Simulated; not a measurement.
Ra39+, configuration [Kr] 4d10 5s2 5p1 (not the ground configuration). Calculated with a radial shooting solver on a logarithmic mesh with Libxc functionals: scalar-relativistic Kohn-Sham, SCAN, spin-polarised, spherical densities, finite nucleus; open shells are filled with parallel spins first (spin-orbit coupling, left out, can overturn this in heavy ions); meta-GGA in the generalised Kohn-Sham scheme; Fermi nuclear charge, rms radius 5.7211 fm. Some entries of the table are withheld. Estimate them.

| orbital | occ. | eigenvalue (eV) | <r^2> (bohr^2) | <1/r> (bohr^-1) |
|---|---|---|---|---|
| 1s up | 1 | -105892.5 | 0.0002964 | 113.5 |
| 1s down | 1 | -105892.1 | 0.0002964 | 113.5 |
| 2s up | 1 | -20859.34 | 0.004452 | 26.74 |
| 2s down | 1 | -20859.04 | 0.004452 | 26.74 |
| 2p up | 3 | -17840.22 | 0.003899 | 22.82 |
| 2p down | 3 | -17839.78 | 0.003899 | 22.82 |
| 3s up | 1 | -6435.831 | 0.02817 | 9.955 |
| 3s down | 1 | -6435.548 | 0.02817 | 9.955 |
| 3p up | 3 | -5580.510 | 0.02963 | 8.844 |
| 3p down | 3 | -5580.131 | 0.02963 | 8.843 |
| 3d up | 5 | -4793.118 | 0.02456 | 8.225 |
| 3d down | 5 | -4792.645 | 0.02455 | 8.225 |
| 4s up | 1 | -2672.247 | 0.1186 | 4.607 |
| 4s down | 1 | -2671.650 | 0.1186 | 4.605 |
| 4p up | 3 | -2368.280 | 0.1317 | 4.173 |
| 4p down | 3 | -2367.667 | 0.1316 | 4.173 |
| 4d up | 5 | -2058.042 | 0.1347 | 3.864 |
| 4d down | 5 | -2057.142 | 0.1346 | 3.865 |
| 5s up | 1 | -1415.313 | 0.3787 | (1) |
| 5s down | 1 | -1410.156 | 0.3780 | (2) |
| 5p up | 1 | -1288.097 | 0.4231 | 2.303 |

Answer. 
(1) 5s up <1/r> (bohr^-1): 2.495
(2) 5s down <1/r> (bohr^-1): 2.499

The calculation behind this needed 0.35 s on one thread (processor not recorded).
